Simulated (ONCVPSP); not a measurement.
**Building the ONCV potential for Zn (PBE, scalar-relativistic).**

```
Element                 : Zn (Z = 30)
Generator               : ONCVPSP 4.0.1
Type                    : optimised norm-conserving Vanderbilt (ONCV)
Functional              : PBE
Relativity              : scalar-relativistic
Frozen core             : [Ar] 3d10
Valence charge          : 2
Reference configuration : 4s1 (charge +1)
Partial waves           : 4s: rc 1.55 bohr, ncon 5, nbas 9, qcut 3.4 1/bohr, 2 projectors, debl 1.4 Ha; p scattering state at 0.24 Ha: rc 1.20 bohr, ncon 4, nbas 7, qcut 6.1 1/bohr, 2 projectors, debl 3.5 Ha; d scattering state at 0.15 Ha: rc 1.25 bohr, ncon 4, nbas 8, qcut 8.9 1/bohr, 2 projectors, debl 0.7 Ha
Local potential         : polynomial inside 0.90 bohr (lpopt 2, dvloc0 4 Ha)
Core correction         : none
```

All-electron outer shells of the reference configuration (PBE, scalar-relativistic, ld1.x):

```tsv
shell	level (eV)	outermost node (bohr)	outermost maximum (bohr)
3d	-19.76	–	0.57
4s	-14.00	0.84	1.99
```

Problem. Is a potential produced?

Solution. No. ONCVPSP 4.0.1 stopped with "optimize: ERROR ps0norm > uunorm, code will stop": the continuity conditions at rc already need more norm inside rc than the all-electron wave has, so norm conservation cannot be met. It happened in the p channel.

Run time: the ONCVPSP run behind this lasted 0.8 s of wall time on one thread (processor not recorded).
